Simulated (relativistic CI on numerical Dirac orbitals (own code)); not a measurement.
# Line list: Electric-dipole lines, Th⁶³⁺

These numbers are calculated, not measured: Dirac-Coulomb-Breit CI, separate exchange-only KLI orbitals for each configuration, model QED (radiative potential, 1s self-energy scaled to tabulated hydrogen-like ionisation energies), unscaled Slater integrals (own radial code, finite nucleus).

CI space (outside the closed core [Ne]): 3s²3p⁶3d⁹, 3s²3p⁵3d¹⁰, 3s3p⁶3d¹⁰, 3s²3p⁶3d⁸4s, 3s²3p⁶3d⁸4p, 3s²3p⁴3d¹⁰4s, 3s²3p⁶3d⁸4d, 3s²3p⁵3d⁹4s, 3s²3p⁴3d¹⁰4p, 3s²3p⁶3d⁸4f, 3s²3p⁴3d¹⁰4d, 3s²3p⁵3d⁹4p, 3s3p⁵3d¹⁰4s, 3s²3p⁶3d⁷4s², 3s3p⁵3d¹⁰4p, 3s²3p⁵3d⁹4d, 3s²3p⁶3d⁷4s4p, 3s3p⁶3d⁹4s, 3s²3p⁵3d⁹4f, 3s3p⁵3d¹⁰4d, 3s²3p⁶3d⁸5s, 3s²3p⁶3d⁷4s4d, 3s²3p⁶3d⁷4p², 3p⁶3d¹⁰4s, 3s²3p⁶3d⁸5p, 3s²3p⁵3d⁸4s², 3s3p⁶3d⁹4p, 3s²3p⁶3d⁷4p4d, 3s²3p⁶3d⁸5d, 3p⁶3d¹⁰4p, 3s²3p⁶3d⁸5f, 3s²3p⁵3d⁸4s4p, 3s²3p⁶3d⁸5g, 3s²3p⁶3d⁷4d², 3s3p⁶3d⁹4d, 3p⁶3d¹⁰4d. Levels of other configurations are missing.

```tsv
λ vac (nm)	Lower	Upper	A (s⁻¹)	gf	Branching (%)
0.31125	3s²3p⁶3d⁹ ²D3/2 [2]	3s²3p⁵3d⁹4d ²F°5/2 [339]	2.09e+14	1.83e+00	98.0
0.33240	3s²3p⁶3d⁹ ²D3/2 [2]	3s²3p⁶3d⁸4f ²F°5/2 [270]	5.68e+14	5.64e+00	99.9
0.33307	3s²3p⁶3d⁹ ²D5/2 [1]	3s²3p⁶3d⁸4f ²D°5/2 [235]	5.80e+14	5.79e+00	99.9
0.33317	3s²3p⁶3d⁹ ²D5/2 [1]	3s²3p⁶3d⁸4f ²F°7/2 [233]	7.72e+14	1.03e+01	99.9
0.33318	3s²3p⁶3d⁹ ²D5/2 [1]	3s²3p⁶3d⁸4f ²D°5/2 [232]	3.07e+14	3.07e+00	93.6
0.33321	3s²3p⁶3d⁹ ²D5/2 [1]	3s²3p⁶3d⁸4f ²F°7/2 [231]	1.72e+14	2.29e+00	99.8
0.33363	3s²3p⁶3d⁹ ²D5/2 [1]	3s²3p⁶3d⁸4f ²P°3/2 [227]	7.81e+14	5.22e+00	98.6
0.33388	3s²3p⁶3d⁹ ²D3/2 [2]	3s²3p⁶3d⁸4f ²D°3/2 [257]	7.14e+14	4.77e+00	99.9
0.33406	3s²3p⁶3d⁹ ²D3/2 [2]	3s²3p⁶3d⁸4f ²F°5/2 [256]	4.06e+14	4.08e+00	99.8
0.34678	3s²3p⁶3d⁹ ²D3/2 [2]	3s²3p⁶3d⁸4f ²P°1/2 [244]	8.48e+14	3.06e+00	100.0
0.34685	3s²3p⁶3d⁹ ²D5/2 [1]	3s²3p⁶3d⁸4f ²F°7/2 [171]	1.95e+14	2.81e+00	99.8
0.34696	3s²3p⁶3d⁹ ²D3/2 [2]	3s²3p⁶3d⁸4f ²D°3/2 [242]	6.62e+14	4.78e+00	94.5
0.34734	3s²3p⁶3d⁹ ²D3/2 [2]	3s²3p⁶3d⁸4f ²F°5/2 [241]	5.68e+14	6.16e+00	97.2
0.34794	3s²3p⁵3d¹⁰ ²P°3/2 [3]	3s²3p⁵3d⁹4f ²D5/2 [386]	4.72e+14	5.14e+00	99.1
0.34799	3s²3p⁶3d⁹ ²D5/2 [1]	3s²3p⁶3d⁸4f ²F°7/2 [170]	3.73e+14	5.42e+00	99.9
0.34802	3s²3p⁶3d⁹ ²D5/2 [1]	3s²3p⁶3d⁸4f ²D°5/2 [169]	4.63e+14	5.05e+00	99.9
0.34843	3s²3p⁵3d¹⁰ ²P°3/2 [3]	3s²3p⁵3d⁹4f ²D3/2 [385]	4.86e+14	3.54e+00	99.1
0.34965	3s²3p⁶3d⁹ ²D5/2 [1]	3s²3p⁶3d⁸4f ²P°3/2 [166]	2.59e+14	1.90e+00	99.9
2.5221	3s²3p⁶3d⁸4p ²G°9/2 [12]	3s²3p⁶3d⁸4d ²H11/2 [64]	3.32e+12	3.80e+00	98.7
2.8570	3s²3p⁶3d⁸4s ⁴F9/2 [6]	3s²3p⁶3d⁸4p ⁴G°11/2 [35]	2.46e+12	3.61e+00	100.0
```

Terms are leading LS components. Brackets give the number of a level in order of energy, since labels repeat. The list gives strong lines, with weight on those to low levels, without lines whose two gauges differ by over a factor of 2.5, among the lowest 400 of 3960 levels, so that lines to higher ones, which can be the strongest, are missing. Levels whose partners in the same complex of configurations lie outside the list can be far off, and so can their lines. Rates are taken at the computed energies, electric ones in the length gauge.

At this charge energies of transitions that change n are usually good to better than 1 %, and those within a shell (Δn = 0) to a few per cent.

LS names give the leading component of a level, which can be under half, so a name can repeat, a term be missing and a line seem to break the LS rules.

The run behind this took 3.9 s (wall time) on one thread (processor not recorded).
